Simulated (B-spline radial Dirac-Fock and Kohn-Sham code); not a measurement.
These are calculated numbers from a radial atomic solver; the model is multi-electron Dirac-Fock with separately optimised hole states, Breit and Lamb-shift corrections added in first order. Free neutral atoms up to Cf, the lines Kα1, Kβ1, Lα1, Lβ1, Lβ2, Lγ1, Lℓ and Mα1 where both subshells are closed (so no Lα of most 3d metals and no Mα of most lanthanides); Na, Y were not searched.

**Question.** In Lα1 is computed at 3287.8 eV. Which of the searched lines of other elements lie within 60 eV and could overlap it in an energy-dispersive spectrum?

**Answer.** Np Mα1 at 3262.8 eV (-25); K Kα1 at 3313.7 eV (+26); Cd Lβ1 at 3317.7 eV (+30); Pd Lγ1 at 3330.0 eV (+42); Te Lℓ at 3332.4 eV (+45).
